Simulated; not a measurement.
Nb(NEt)F3 (C2H5F3NNb). Charge 0, multiplicity 1. Geometry PBE-D4/def2-SVP.

Cartesian coordinates in Å:
```
Nb -0.8023 1.8272 -0.9301
N -0.0495 0.2828 -0.5795
C 0.5496 -0.9682 -0.2328
C 0.4512 -1.2699 1.2664
H 0.0597 -1.7802 -0.8188
H 1.6179 -0.9598 -0.5514
H 0.9244 -2.2452 1.4983
H 0.9621 -0.4852 1.8592
H -0.6081 -1.3112 1.5899
F -0.6498 2.0933 -2.7903
F 0.1426 3.1248 0.0593
F -2.5978 1.6917 -0.3703
```

In the def2 sets Nb takes a core potential, while STO-3G treats all electrons; there is no spin–orbit coupling. The restricted singlet is unstable towards broken spin symmetry in Hartree–Fock (as tested in another run); at HF/STO-3G this wasn't settled.

Task: Estimate the orbital energies around the gap (eV) with HF/STO-3G, PBE-D4/def2-TZVPD, r2SCAN-D4/def2-TZVP, PBE0-D4/def2-SVP, ωB97M-V/def2-TZVP.

Result: 
```json
{"orbital": "HOMO−9", "HF/STO-3G": "-13.11", "PBE-D4/def2-TZVPD": "-10.66", "r2SCAN-D4/def2-TZVP": "-11.12", "PBE0-D4/def2-SVP": "-12.56", "ωB97M-V/def2-TZVP": "-15.28"}
{"orbital": "HOMO−8", "HF/STO-3G": "-12.84", "PBE-D4/def2-TZVPD": "-10.26", "r2SCAN-D4/def2-TZVP": "-10.68", "PBE0-D4/def2-SVP": "-12.03", "ωB97M-V/def2-TZVP": "-14.69"}
{"orbital": "HOMO−7", "HF/STO-3G": "-12.65", "PBE-D4/def2-TZVPD": "-9.96", "r2SCAN-D4/def2-TZVP": "-10.41", "PBE0-D4/def2-SVP": "-11.79", "ωB97M-V/def2-TZVP": "-14.50"}
{"orbital": "HOMO−6", "HF/STO-3G": "-12.25", "PBE-D4/def2-TZVPD": "-9.95", "r2SCAN-D4/def2-TZVP": "-10.41", "PBE0-D4/def2-SVP": "-11.79", "ωB97M-V/def2-TZVP": "-14.50"}
{"orbital": "HOMO−5", "HF/STO-3G": "-11.84", "PBE-D4/def2-TZVPD": "-9.88", "r2SCAN-D4/def2-TZVP": "-10.35", "PBE0-D4/def2-SVP": "-11.70", "ωB97M-V/def2-TZVP": "-14.39"}
{"orbital": "HOMO−4", "HF/STO-3G": "-11.75", "PBE-D4/def2-TZVPD": "-9.87", "r2SCAN-D4/def2-TZVP": "-10.28", "PBE0-D4/def2-SVP": "-11.58", "ωB97M-V/def2-TZVP": "-13.99"}
{"orbital": "HOMO−3", "HF/STO-3G": "-11.74", "PBE-D4/def2-TZVPD": "-9.23", "r2SCAN-D4/def2-TZVP": "-9.59", "PBE0-D4/def2-SVP": "-10.74", "ωB97M-V/def2-TZVP": "-13.10"}
{"orbital": "HOMO−2", "HF/STO-3G": "-11.34", "PBE-D4/def2-TZVPD": "-9.05", "r2SCAN-D4/def2-TZVP": "-9.40", "PBE0-D4/def2-SVP": "-10.53", "ωB97M-V/def2-TZVP": "-12.94"}
{"orbital": "HOMO−1", "HF/STO-3G": "-7.66", "PBE-D4/def2-TZVPD": "-6.74", "r2SCAN-D4/def2-TZVP": "-7.01", "PBE0-D4/def2-SVP": "-8.07", "ωB97M-V/def2-TZVP": "-10.37"}
{"orbital": "HOMO", "HF/STO-3G": "-7.62", "PBE-D4/def2-TZVPD": "-6.67", "r2SCAN-D4/def2-TZVP": "-6.94", "PBE0-D4/def2-SVP": "-7.99", "ωB97M-V/def2-TZVP": "-10.29"}
{"orbital": "LUMO", "HF/STO-3G": "6.40", "PBE-D4/def2-TZVPD": "-2.43", "r2SCAN-D4/def2-TZVP": "-2.32", "PBE0-D4/def2-SVP": "-1.52", "ωB97M-V/def2-TZVP": "0.58"}
{"orbital": "LUMO+1", "HF/STO-3G": "6.41", "PBE-D4/def2-TZVPD": "-2.40", "r2SCAN-D4/def2-TZVP": "-2.29", "PBE0-D4/def2-SVP": "-1.49", "ωB97M-V/def2-TZVP": "0.61"}
{"orbital": "LUMO+2", "HF/STO-3G": "7.27", "PBE-D4/def2-TZVPD": "-1.49", "r2SCAN-D4/def2-TZVP": "-1.24", "PBE0-D4/def2-SVP": "-0.60", "ωB97M-V/def2-TZVP": "0.71"}
{"orbital": "LUMO+3", "HF/STO-3G": "8.53", "PBE-D4/def2-TZVPD": "-1.00", "r2SCAN-D4/def2-TZVP": "-0.81", "PBE0-D4/def2-SVP": "-0.04", "ωB97M-V/def2-TZVP": "0.97"}
{"orbital": "LUMO+4", "HF/STO-3G": "8.55", "PBE-D4/def2-TZVPD": "-0.97", "r2SCAN-D4/def2-TZVP": "-0.80", "PBE0-D4/def2-SVP": "0.00", "ωB97M-V/def2-TZVP": "1.59"}
{"orbital": "LUMO+5", "HF/STO-3G": "10.50", "PBE-D4/def2-TZVPD": "-0.84", "r2SCAN-D4/def2-TZVP": "-0.27", "PBE0-D4/def2-SVP": "0.02", "ωB97M-V/def2-TZVP": "1.60"}
```

Time and hardware: 5 timed runs behind this (inputs of 12 atoms) needed 0.35 to 11 s of wall time each (median 3.6 s), on 4 threads of Arm Neoverse V2. Of these: PBE0-D4/def2-SVP single point, 1.6 s; PBE-D4/def2-TZVPD single point, 3.6 s; r2SCAN-D4/def2-TZVP single point, 4.9 s; wB97M-V/def2-TZVP single point, 11 s. Launch command: `dft run in.yaml --threads 4 --pin off --events-out ev --progress --plain --max-ram 8704MiB`. Each time covers all that its run computed. The hosts were shared with other jobs. The program was a development build.
